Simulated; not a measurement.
The numbers below are computed, except where a source is named.
All-electron atom: Bk+ in [Rn] 5f8 6d1 7p1 (not the ground configuration). Code: a radial shooting solver on a logarithmic mesh with Libxc functionals. Model: scalar-relativistic Kohn-Sham, SCAN, spin-unpolarised, spherical densities, finite nucleus; meta-GGA in the generalised Kohn-Sham scheme; Fermi nuclear charge, rms radius 5.82 fm (estimated from 0.836 A^(1/3) + 0.57 fm).

Normalised radial functions P(r) = r R(r), r in bohr:

```
   r/bohr * 6p, o 5f, + 6d (the largest magnitude, 0.987, reaches the edge; | marks zero, & curves that meet)
 0.001371                             &
 0.001903                             &
 0.002642                             &
 0.003667                             &*
 0.005091                             &*
 0.007067                             &*
 0.009733                             & *
  0.01351                             &  *
  0.01876                             &   *
  0.02604                             o+   *
  0.03614                             o + *
  0.05017                             |& +
   0.0691                          *  |  o+
  0.09592                       *     |  + o
   0.1332                         *   |+        o
   0.1848                          +  |   *         o
   0.2566                        +    |        *   o
   0.3562                            +*   o
   0.4905                 *o          |     +
   0.6809     o              *        |       +
   0.9453  o                          +          *
    1.312       o          +          |                       *
    1.822           +    o            |                     *
    2.509            +         o      |           *
    3.482                 +         o |  *
    4.834                       +    o|*
    6.711                           + &
    9.316                             &
    12.93                             &
```

6p: eigenvalue -34.936 eV, 4 radial nodes at r = 0.0554, 0.157, 0.359, 0.802 bohr, <r> = 1.65 bohr, 90 % of the charge inside 2.38 bohr. 5f: eigenvalue -15.704 eV, 1 radial node at r = 0.392 bohr, <r> = 1.18 bohr, 90 % of the charge inside 1.89 bohr. 6d: eigenvalue -9.038 eV, 3 radial nodes at r = 0.144, 0.380, 0.956 bohr, <r> = 2.70 bohr, 90 % of the charge inside 4.19 bohr.

The calculation behind this took 0.18 s of wall time on one thread (processor not recorded).
